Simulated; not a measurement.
Reaction (ligand exchange at a Zn–C bond): `C[CH](C)[Zn][OH]` + `[SiH3]N[SiH3]` → `[OH][Zn][N]([SiH3])[SiH3]` + `CCC`

Gas-phase electronic energies from the program, PBE0-D4/def2-TZVP geometries. CBS: MP2 limit from def2 TZ/QZ plus the TZ coupled-cluster correction, frozen cores. This one scheme is used for every species. DFT in def2-TZVPP. HSE06 is defined as in plane-wave codes. Scalar relativity is left out up to krypton. One conformer a species, not always the lowest.

`C[CH](C)[Zn][OH]`:

Cartesian coordinates in Å:
```
C 1.158 0.682 0.817
C -0.189 0.090 0.415
C -1.040 1.115 -0.328
Zn 0.005 -1.571 -0.583
O 0.259 -3.037 -1.565
H 1.761 -0.010 1.410
H 1.753 0.969 -0.056
H 1.018 1.591 1.417
H -0.722 -0.193 1.332
H -2.038 0.738 -0.567
H -0.574 1.427 -1.268
H -1.170 2.022 0.278
H -0.220 -3.823 -1.300
```

`[SiH3]N[SiH3]`:

Z-matrix (Å, degrees):
```
Si
N 1 1.726
H 1 1.490 2 112.6
H 1 1.484 2 107.4 3 119.9
H 1 1.489 2 110.9 3 -120.0
Si 2 1.726 1 128.9 3 -109.8
H 2 1.011 1 115.5 3 66.2
H 6 1.490 2 112.6 1 109.8
H 6 1.484 2 107.4 1 -10.1
H 6 1.488 2 110.9 1 -130.1
```

`[OH][Zn][N]([SiH3])[SiH3]`:

Cartesian coordinates in Å:
```
O -3.188 -0.680 1.172
Zn -1.573 -0.325 0.550
N 0.138 0.005 0.018
Si 1.015 -1.267 -0.748
Si 0.787 1.580 0.284
H -3.909 -0.517 0.561
H 1.443 -0.894 -2.126
H 2.239 -1.640 0.015
H 0.132 -2.465 -0.837
H -0.259 2.421 0.933
H 1.193 2.235 -0.992
H 1.983 1.549 1.171
```

`CCC`:

Cartesian coordinates in Å:
```
C -0.884 0.589 -0.724
C -0.183 -0.584 -0.058
C 1.019 -0.157 0.767
H -0.205 1.123 -1.395
H -1.240 1.307 0.021
H -1.745 0.264 -1.312
H -0.894 -1.119 0.581
H 0.134 -1.301 -0.823
H 1.510 -1.012 1.237
H 0.725 0.536 1.560
H 1.761 0.353 0.145
```

```csv
level,ΔE (kJ/mol),difference from CCSD(T)/CBS
r2SCANh-D4,-69.4,3.0
HSE06-D4,-65.8,6.6
B2PLYP,-68.6,3.8
PBE-QIDH,-72.7,-0.3
revPBE,-56.8,15.6
r2SCAN0,-70.9,1.5
BHLYP,-71.4,1.0
RPA@PBE/def2-TZVPP,-72.6,-0.2
CCSD(T)/def2-TZVPP,-74.0,-1.6
MP2/CBS(def2),-71.0,1.4
CCSD(T)/CBS,-72.4,0
```

Largest T1 diagnostic among the species: 0.016.

From BLYP to BHLYP (50 % exact exchange), in def2-TZVPP and without D4, ΔE moves by −15.0 kJ/mol. In def2-TZVPP, CCSD(T) changes the Hartree–Fock value by +12.6 kJ/mol (the triples alone add +1.3 kJ/mol) and MP2 by +14.0 kJ/mol.

CCSD(T)/CBS has its own doubt, a few kJ/mol, so smaller differences from it don't rank the levels.

Wall times of runs on species here (10 to 13 atoms): PBE0-D4/def2-TZVPP single point (4 runs), 2.1 to 6 s each on 2 to 4 threads; r2SCANh-D4/def2-TZVPP single point (4 runs), 3 to 11 s each on 2 to 4 threads; CCSD(T)/def2-TZVPP single point (2 runs), 13 to 55 s each on 2 threads, plus one NVIDIA H100 GPU for one of the runs; PBE0-D4/def2-TZVP relaxation (4 runs), 12 to 75 s each on 2 to 4 threads; PBE0-D4/def2-TZVP vibrational analysis (4 runs), 99 s to 5.4 min each on 2 to 4 threads. They ran on AMD EPYC 9R45 or Arm Neoverse V1 (where recorded). Some hosts and some GPUs were shared, so the times are rough. The program was a development build.
